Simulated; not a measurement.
Coupled-cluster diagnostics for [SnMe3]- (C3H9Sn⁻).

Geometry of the singlet (PBE0-D4/def2-SVPD):

```xyz
13

Sn   -0.2562   -1.1194   -0.5977
C     0.3998   -0.9909    1.5541
H    -0.3266   -1.4736    2.2290
H     0.5013    0.0668    1.8562
H     1.3760   -1.4838    1.6991
C    -1.7748    0.5268   -0.3498
H    -1.3194    1.3862    0.1740
H    -2.6411    0.1846    0.2411
H    -2.1485    0.8780   -1.3262
C     1.3408    0.3155   -1.2823
H     1.1094    0.7147   -2.2843
H     2.3289   -0.1716   -1.3315
H     1.4104    1.1667   -0.5816
```

In the def2 sets Sn takes a core potential; there is no spin–orbit coupling. Correlated methods freeze 7 core orbitals; core or outer-core shells of Sn are correlated, in sets that lack core-valence functions.

Problem. Estimate the CCSD(T) correlation energy, the shares of MP2 and (T), T1 and the reference's ⟨S²⟩ for: charge -1, singlet, own geometry in def2-SVPD; and the rough time on 4 threads of Arm Neoverse V1 on a shared host.

Solution. 
| state | basis | correlation (eV) | MP2 share (%) | (T) share (%) | T1 | ⟨S²⟩ (pure) | wall time |
| --- | --- | --- | --- | --- | --- | --- | --- |
| charge -1, singlet, own geometry | def2-SVPD | -18.878 | 88.0 | 3.5 | 0.011 | 0.00 (0.00) | 45 s |
Customary marks for T1 are 0.02 (closed shells), 0.045 (open shells) and about 0.05 (3d metals). T1 stays under 0.02 throughout.
